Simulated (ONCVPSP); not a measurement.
## Hardness and transferability of assorted potentials

Generated with ld1.x 7.5 (TM, RRKJ, ultrasoft, PAW), atompaw 4.2 or ONCVPSP 4.0.1. The cutoff is in Ry: for ld1.x and atompaw files where the sum of valence levels is converged to 10 mRy in a Bessel basis, for ONCV files where the hardest occupied wave has 1 mHa per electron of residual kinetic energy. The error is the largest all-electron minus pseudo excitation energy over each file’s own test configurations (ionisations up to +4, promotions, holes and added fractions of an electron), all of which were solved. The labels leave out finer settings (local radius, basis sizes, second energies), which also bear on the numbers. Spin-polarised tests are not counted. The rows are a selection from randomly drawn settings: files with unsolved tests, undetermined cutoffs or missed reference levels are left out.

A true bound ghost makes a file unfit for plane-wave use even where its test errors are small: the radial tests pick states by their node count and pass the ghost by.

```tsv
element	potential	cutoff (Ry)	largest error (meV)	bound ghosts
Cl	ONCV, PBEsol, scalar-relativistic, rc 1.30/1.50 (sp), local smoothed, core correction yes, reference 3s2 3p5, qcut 6.1/6.6, projectors 2/2	32	+50	none
Zn	ONCV, PBE, scalar-relativistic, rc 1.15/0.80/1.05 (spd), local smoothed, core correction yes, reference 3s2 3p6 3d10 4s2, qcut 10.7/17.4/17, projectors 2/2/2	201	-7.2	none
Ge	ONCV, LDA (Perdew-Zunger), scalar-relativistic, rc 1.20/0.85/1.00 (spd), local smoothed, core correction yes, reference 3s2 3p6 3d10 4s2, qcut 10.7/19.6/14.4, projectors 2/2/3	184	-4.6	none
Tc	ONCV, LDA (Perdew-Wang 92), fully relativistic, rc 2.05/1.50/2.25 (spd), local smoothed, core correction yes, reference 4s2 4p6 4d5 5s1, qcut 4.8/7.8/6.6, projectors 2/2/1	44	-4.2	none
Xe	ONCV, PBE, scalar-relativistic, rc 1.05/1.00/0.85 (spd), local smoothed, core correction yes, reference 4s2 4p6 4d10 5s2 5p6, qcut 10.2/17.1/11.3, projectors 2/2/2	188	-215	none
Pu	ONCV, PBEsol, scalar-relativistic, rc 2.55/1.80/3.10/1.85 (spdf), local smoothed, core correction no, reference 5f5.5 6s2 6p6 6d0.5 7s2, qcut 4.9/6.2/3.1/8.3, projectors 2/3/2/3	59	-15	none
```

**Question.** Fill in the row for Ne: ONCV, LDA (Perdew-Zunger), scalar-relativistic, rc 0.55/1.45 (sp), local smoothed, core correction yes, reference 2s2 2p4.5, qcut 13/10, projectors 2/2.

**Answer.** cutoff 148 Ry, largest error +208 meV, bound ghosts: none.

**Question.** Fill in the row for Mo: ONCV, LDA (Perdew-Zunger), non-relativistic, rc 2.10/1.55/1.55 (spd), local d, core correction no, reference 4s2 4p6 4d5 5s1, qcut 4.7/7.1/6.7, projectors 2/2/0.

**Answer.** cutoff 38 Ry, largest error -1.1 meV, bound ghosts: none.

**Question.** Fill in the row for Lu: ONCV, LDA (Perdew-Zunger), scalar-relativistic, rc 2.00/1.95/2.90/0.70 (spdf), local smoothed, core correction yes, reference 4f14 5s2 5p6 5d1 6s1, qcut 4.6/8.7/5/24, projectors 2/2/1/2.

**Answer.** cutoff 480 Ry, largest error +14 meV, bound ghosts: s, p.

Time and hardware: 9 timed runs behind this took 2.2 to 8.1 s of wall time each (median 5 s), on one thread (processor not recorded).
